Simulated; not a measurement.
C5H8O2 can be A, `O=C1CCCCO1`, or B, `C=CCOC(C)=O`.

Gas-phase electronic energies from the program, PBE0-D4/def2-TZVP geometries. CCSD(T)/CBS adds triple-zeta CCSD(T) − MP2 to the extrapolated MP2 energy (def2 sets, frozen cores). DFT in def2-TZVPP. B3LYP here is the variant with VWN-RPA as its local correlation; programs differ in this. Each species was taken in one conformer, which may not be the lowest.

(1) Which is lower in electronic energy at CCSD(T)/CBS, and by how much? (An estimate is asked.)

(2) Give E(B) − E(A) in kJ/mol with B3LYP, MP2/def2-TZVPP, ωB97M-V, B3LYP-D4, CCSD(T)/def2-TZVPP, r2SCAN-D4, PBE0-D4. (Best estimate.)

Largest T1 diagnostic: 0.014.

Results:

(1) The calculation gave: A, by 58.2 kJ/mol.

(2) Computed: B3LYP 43.3, MP2/def2-TZVPP 66.3, ωB97M-V 62.4, B3LYP-D4 50.0, CCSD(T)/def2-TZVPP 57.9, r2SCAN-D4 63.3, PBE0-D4 75.3. None reverses the order clearly.

In def2-TZVPP, CCSD(T) changes the Hartree–Fock value by +14.9 kJ/mol (the triples alone add −1.2 kJ/mol) and MP2 changes it by +23.2 kJ/mol. From PBE to PBE0 (25 % exact exchange), in def2-TZVPP and without D4, E(B) − E(A) moves by +11.5 kJ/mol.

Wall-clock times of runs on species here (15 atoms): PBE0-D4/def2-TZVPP single point (2 runs), 2.1 to 3.2 s each; PBE0-D4/def2-TZVP vibrational analysis, 2.1 min. They ran on one NVIDIA H100 GPU, with 2 threads of AMD EPYC 7R13. The hosts and some GPUs were shared, and the program was a development build.
